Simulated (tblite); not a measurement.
A geometry optimisation, step by step.

C6H13BrSi.
Numbering: `[CH2:1]=[CH:2][CH2:3][C@@H:4]([CH2:5][CH3:6])[SiH2:7][Br:8]` (hydrogens: H9, H10 on C1; H11 on C2; H12, H13 on C3; H14 on C4; H15, H16 on C5; H17, H18, H19 on C6; H20, H21 on Si7)

Computed with GFN2-xTB (tblite), gas phase: L-BFGS steps from a force-field or distance-geometry start until the largest atomic force falls under 0.01 eV/Å. 5 of its 161 geometries are shown.

Step 0: E = -688.2162 eV, largest atomic force 1.943 eV/Å
```
atom  x, y, z in Å  |  force x, y, z in eV/Å
C1      2.945    0.844    0.317   -0.491  -0.761   0.868
C2      1.984   -0.081    0.270    1.043   0.526   1.211
C3      1.124   -0.340   -0.881    0.429  -1.234  -1.423
C4     -0.353   -0.158   -0.630   -0.511  -1.115  -0.934
C5     -0.783   -1.121    0.461   -0.042  -0.574  -0.016
C6     -2.255   -1.035    0.799   -0.325  -0.035   1.915
Si7    -0.885    1.590   -0.376   -0.565   1.364   0.300
Br8    -1.635    2.374   -2.365    0.240  -0.151   0.524
H9      3.506    0.903    1.259   -0.035   0.340  -0.781
H10     3.152    1.511   -0.503    0.108  -0.064   0.170
H11     1.834   -0.721    1.170    0.135   0.497  -0.829
H12     1.256   -1.427   -1.146    0.016   0.609   0.097
H13     1.458    0.214   -1.777   -0.103   0.070   0.395
H14    -0.861   -0.525   -1.565    0.203   0.270   0.486
H15    -0.180   -0.966    1.382   -0.459  -0.240  -0.580
H16    -0.628   -2.144    0.061    0.338   0.327   0.386
H17    -2.913   -0.945   -0.075    0.295  -0.153   0.461
H18    -2.394   -0.177    1.506   -0.268  -0.583  -0.787
H19    -2.497   -1.932    1.436   -0.144   0.704  -0.917
H20    -2.038    1.661    0.540    0.185   0.247  -0.349
H21     0.156    2.491    0.117   -0.050  -0.043  -0.196
```

Step 40: E = -688.6536 eV, largest atomic force 0.153 eV/Å
```
atom  x, y, z in Å  |  force x, y, z in eV/Å
C1      2.877    0.923    0.211    0.041  -0.037   0.003
C2      2.013   -0.075    0.207   -0.028  -0.016   0.004
C3      1.086   -0.400   -0.920    0.022  -0.015  -0.010
C4     -0.401   -0.211   -0.552    0.064   0.057  -0.090
C5     -0.833   -1.147    0.574    0.058   0.093  -0.012
C6     -2.345   -1.177    0.756   -0.004  -0.022   0.053
Si7    -0.745    1.633   -0.227    0.008   0.012   0.152
Br8    -1.162    2.453   -2.245   -0.016   0.116  -0.072
H9      3.529    1.098    1.051   -0.006   0.046  -0.004
H10     2.988    1.595   -0.626   -0.011  -0.046  -0.003
H11     1.937   -0.725    1.071    0.034   0.003  -0.036
H12     1.244   -1.447   -1.207   -0.024   0.069  -0.003
H13     1.324    0.225   -1.789    0.006  -0.051   0.069
H14    -0.970   -0.499   -1.448   -0.021  -0.037   0.029
H15    -0.375   -0.840    1.516    0.044  -0.014   0.028
H16    -0.469   -2.156    0.345   -0.084   0.052   0.009
H17    -2.856   -1.278   -0.199    0.026  -0.072  -0.014
H18    -2.706   -0.269    1.236    0.030   0.009  -0.025
H19    -2.616   -2.016    1.389   -0.101  -0.058   0.027
H20    -1.923    1.947    0.575   -0.003  -0.054  -0.073
H21     0.396    2.384    0.281   -0.035  -0.035  -0.030
```

Step 80: E = -688.7092 eV, largest atomic force 0.062 eV/Å
```
atom  x, y, z in Å  |  force x, y, z in eV/Å
C1      2.907    0.905    0.058    0.008  -0.031  -0.045
C2      2.025   -0.075    0.131   -0.009  -0.015   0.008
C3      1.030   -0.396   -0.940    0.004   0.010  -0.019
C4     -0.436   -0.173   -0.518    0.015   0.006  -0.009
C5     -0.842   -1.070    0.655    0.024  -0.001  -0.007
C6     -2.349   -1.284    0.725    0.042   0.010   0.007
Si7    -0.767    1.657   -0.127    0.009  -0.010  -0.004
Br8    -0.547    2.774   -2.034    0.032   0.017  -0.017
H9      3.624    1.096    0.839   -0.041  -0.008   0.021
H10     2.966    1.548   -0.804   -0.016   0.029  -0.028
H11     2.001   -0.717    1.002   -0.029  -0.009   0.025
H12     1.147   -1.447   -1.228    0.014   0.007   0.033
H13     1.244    0.210   -1.824    0.005   0.018  -0.014
H14    -1.045   -0.466   -1.384   -0.025   0.002   0.016
H15    -0.493   -0.637    1.596    0.004  -0.034  -0.021
H16    -0.361   -2.046    0.542    0.014   0.006   0.025
H17    -2.697   -1.838   -0.144   -0.003   0.002  -0.007
H18    -2.882   -0.338    0.760   -0.014   0.034   0.013
H19    -2.607   -1.847    1.618   -0.027  -0.054   0.015
H20    -2.136    1.938    0.290    0.018   0.002  -0.003
H21     0.211    2.224    0.788   -0.024   0.020   0.011
```

Step 120: E = -688.7309 eV, largest atomic force 0.045 eV/Å
```
atom  x, y, z in Å  |  force x, y, z in eV/Å
C1      2.885    0.931    0.011    0.009  -0.020  -0.004
C2      1.986   -0.031    0.110    0.002  -0.016   0.009
C3      1.016   -0.407   -0.962   -0.002   0.007  -0.011
C4     -0.451   -0.193   -0.542   -0.008  -0.008   0.000
C5     -0.826   -1.093    0.640    0.013  -0.013   0.000
C6     -2.329   -1.273    0.807    0.015  -0.003   0.009
Si7    -0.799    1.638   -0.163    0.015  -0.026  -0.007
Br8    -0.106    2.853   -1.890    0.005  -0.018   0.003
H9      3.569    1.147    0.815   -0.006   0.042  -0.014
H10     2.986    1.531   -0.880   -0.019  -0.002   0.000
H11     1.920   -0.618    1.017    0.021  -0.007   0.024
H12     1.157   -1.466   -1.207   -0.009  -0.001   0.006
H13     1.225    0.170   -1.866    0.020   0.018  -0.014
H14    -1.067   -0.504   -1.396   -0.013   0.027  -0.007
H15    -0.406   -0.691    1.565   -0.018  -0.003   0.018
H16    -0.379   -2.080    0.484    0.008  -0.018  -0.014
H17    -2.772   -1.663   -0.108    0.003   0.017   0.001
H18    -2.820   -0.334    1.054    0.014   0.008  -0.011
H19    -2.530   -1.982    1.608   -0.019   0.027  -0.004
H20    -2.221    1.942   -0.077   -0.011   0.003   0.011
H21    -0.048    2.141    0.978   -0.020  -0.013   0.005
```

Step 160: E = -688.7416 eV, largest atomic force 0.009 eV/Å
```
atom  x, y, z in Å  |  force x, y, z in eV/Å
C1      2.829    1.017   -0.010    0.001   0.000   0.001
C2      2.001   -0.003    0.120   -0.005   0.006   0.004
C3      1.051   -0.454   -0.945    0.001   0.003  -0.002
C4     -0.425   -0.246   -0.555   -0.003  -0.001   0.002
C5     -0.832   -1.169    0.596   -0.003  -0.004   0.000
C6     -2.336   -1.190    0.839    0.000   0.002   0.002
Si7    -0.794    1.576   -0.159    0.003   0.003   0.003
Br8     0.021    2.823   -1.807   -0.001   0.000   0.002
H9      3.497    1.314    0.781   -0.001  -0.003   0.000
H10     2.880    1.597   -0.918   -0.002  -0.005  -0.001
H11     1.979   -0.573    1.041    0.003   0.002  -0.002
H12     1.213   -1.519   -1.142   -0.002  -0.001   0.004
H13     1.262    0.089   -1.869    0.003   0.004  -0.004
H14    -1.024   -0.536   -1.430   -0.003   0.001   0.000
H15    -0.327   -0.866    1.516    0.000   0.000  -0.002
H16    -0.502   -2.186    0.363    0.004  -0.003   0.002
H17    -2.868   -1.434   -0.079   -0.002   0.000   0.003
H18    -2.691   -0.226    1.195   -0.002   0.002  -0.003
H19    -2.588   -1.939    1.587    0.007   0.002  -0.005
H20    -2.218    1.891   -0.176    0.006  -0.004  -0.001
H21    -0.140    2.051    1.052   -0.002  -0.003  -0.002
```

Question: Summarise the path.

Answer: The energy falls by 0.5254 eV from step 0 to step 160; nine tenths of that is first reached at step 63. It falls at every step. The largest force goes from 1.943 to 0.009 eV/Å. Among the bonds C4–Si7 changes most, from 1.845 to 1.901 Å; the atoms move by 0.568 Å rms after alignment.

Question: Follow the three bonds and two angles with the largest change from start to end.

Answer: 
```csv
step,E above end (eV),largest force (eV/Å),C4–Si7 (Å),Si7–Br8 (Å),C6–H19 (Å),C2–C1–H9 (°),H9–C1–H10 (°)
0,0.5254,1.943,1.845,2.266,1.127,115.8,121.4
7,0.1885,0.226,1.899,2.229,1.090,122.0,115.6
14,0.1538,0.138,1.907,2.222,1.087,121.5,116.3
21,0.1299,0.154,1.911,2.228,1.086,121.5,116.3
28,0.1174,0.075,1.904,2.231,1.088,122.3,116.0
35,0.1046,0.168,1.904,2.232,1.089,121.6,116.2
42,0.0824,0.111,1.905,2.226,1.087,121.7,116.4
49,0.0677,0.113,1.903,2.219,1.087,122.1,115.9
56,0.0589,0.075,1.902,2.224,1.088,122.2,116.5
63,0.0522,0.068,1.902,2.224,1.087,122.8,115.9
70,0.0427,0.125,1.903,2.229,1.091,122.5,116.3
77,0.0345,0.059,1.900,2.223,1.088,122.2,116.0
83,0.0298,0.059,1.898,2.220,1.088,121.9,116.3
90,0.0265,0.054,1.902,2.223,1.087,122.0,116.0
97,0.0223,0.078,1.900,2.224,1.088,122.1,116.6
104,0.0175,0.053,1.900,2.222,1.089,122.2,116.2
111,0.0148,0.035,1.901,2.221,1.089,122.0,116.4
118,0.0114,0.055,1.900,2.221,1.088,121.5,116.4
125,0.0074,0.063,1.900,2.222,1.088,121.7,116.2
132,0.0035,0.043,1.901,2.220,1.088,122.1,116.1
139,0.0024,0.029,1.900,2.221,1.088,121.9,116.3
146,0.0014,0.027,1.901,2.220,1.087,122.0,116.3
153,0.0003,0.022,1.901,2.221,1.088,121.9,116.2
160,0.0000,0.009,1.901,2.221,1.088,122.0,116.2
```

The cost below is that of the whole relaxation. Time: 2.9 s. Hardware: Arm Neoverse N1, one thread, shared host with 64 logical CPUs at a one-minute load of 63.
